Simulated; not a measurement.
C₁₁H₂₀O₃Ti⁻, that is TiCp(OEt)3 with one electron more. The state is a doublet with charge -1. Geometry PBE-D4/def2-SVP, that of the neutral singlet; atoms count from 1.

```xyz
35

Ti    0.3480   -0.0732   -0.3290
C     2.5575   -0.5151   -1.1847
C     2.6813   -0.1940    0.1976
C     2.2912    1.1692    0.3693
C     1.9146    1.6833   -0.9020
C     2.0709    0.6363   -1.8621
H     2.7299   -1.5007   -1.6319
H     3.0000   -0.8818    0.9907
H     2.2608    1.7165    1.3196
H     1.5344    2.6928   -1.1035
H     1.8342    0.7012   -2.9317
O     0.1471   -1.8864   -0.4815
C    -1.0674   -2.5921   -0.6098
C    -1.7070   -2.8850    0.7446
H    -1.7804   -2.0117   -1.2459
H    -0.8610   -3.5484   -1.1473
H    -2.6414   -3.4704    0.6207
H    -1.0138   -3.4666    1.3862
H    -1.9503   -1.9390    1.2685
O    -0.8828    0.5761   -1.4777
C    -1.2628    1.4564   -2.4931
C    -1.9665    2.6884   -1.9319
H    -0.3699    1.7668   -3.0908
H    -1.9402    0.9199   -3.1993
H    -2.2882    3.3661   -2.7492
H    -2.8611    2.3930   -1.3480
H    -1.2904    3.2510   -1.2561
O    -0.3569    0.3343    1.2887
C    -0.2006    0.5968    2.6509
C     0.3403   -0.6065    3.4208
H     0.4796    1.4743    2.7965
H    -1.1902    0.9013    3.0711
H     0.4303   -0.3742    4.5022
H    -0.3317   -1.4812    3.3052
H     1.3425   -0.8974    3.0430
```

Single mean-field runs in def2-TZVP are fitted with def2-universal-jkfit. The highest occupied level of the charge -1 doublet lies above zero (up to 1.50 eV). By energy differences it is unbound by 0.16 eV (vertical, against the charge 0 singlet, at PBE0-D4/def2-TZVP) and held by the finite basis.

Estimate the Mulliken populations of the heavy atoms from the PBE0/def2-TZVP orbitals of the program.


```json
{"atom": "Ti1", "charge (e)": "1.06", "spin (α − β)": "0.95", "d electrons": "2.48"}
{"atom": "C2", "charge (e)": "-0.15", "spin (α − β)": "-0.01", "d electrons": "–"}
{"atom": "C3", "charge (e)": "-0.19", "spin (α − β)": "0.00", "d electrons": "–"}
{"atom": "C4", "charge (e)": "-0.20", "spin (α − β)": "-0.01", "d electrons": "–"}
{"atom": "C5", "charge (e)": "-0.19", "spin (α − β)": "0.05", "d electrons": "–"}
{"atom": "C6", "charge (e)": "-0.22", "spin (α − β)": "0.00", "d electrons": "–"}
{"atom": "O12", "charge (e)": "-0.56", "spin (α − β)": "-0.01", "d electrons": "–"}
{"atom": "C13", "charge (e)": "0.05", "spin (α − β)": "0.02", "d electrons": "–"}
{"atom": "C14", "charge (e)": "-0.36", "spin (α − β)": "0.00", "d electrons": "–"}
{"atom": "O20", "charge (e)": "-0.56", "spin (α − β)": "0.01", "d electrons": "–"}
{"atom": "C21", "charge (e)": "0.00", "spin (α − β)": "0.00", "d electrons": "–"}
{"atom": "C22", "charge (e)": "-0.33", "spin (α − β)": "0.00", "d electrons": "–"}
{"atom": "O28", "charge (e)": "-0.56", "spin (α − β)": "-0.01", "d electrons": "–"}
{"atom": "C29", "charge (e)": "-0.01", "spin (α − β)": "0.00", "d electrons": "–"}
{"atom": "C30", "charge (e)": "-0.32", "spin (α − β)": "0.00", "d electrons": "–"}
```
Mulliken values depend strongly on the basis.

Where does the spin sit?

Summed by element: Ti 0.95, C 0.03, H 0.02, O -0.01, of 1 unpaired in all. Largest on single atoms: Ti1 0.95, C5 0.05, C13 0.02.

And the Mayer bond orders between heavy atoms (over 0.3)?

Ti1–O12 0.84 (1.83 Å); Ti1–O20 0.79 (1.80 Å); Ti1–O28 0.78 (1.81 Å); C2–C3 1.38 (1.42 Å); C2–C6 1.39 (1.42 Å); C3–C4 1.32 (1.43 Å); C4–C5 1.39 (1.42 Å); C5–C6 1.30 (1.43 Å); O12–C13 1.08 (1.41 Å); C13–C14 1.00 (1.53 Å); O20–C21 1.11 (1.40 Å); C21–C22 1.00 (1.53 Å); O28–C29 1.11 (1.40 Å); C29–C30 1.00 (1.53 Å).
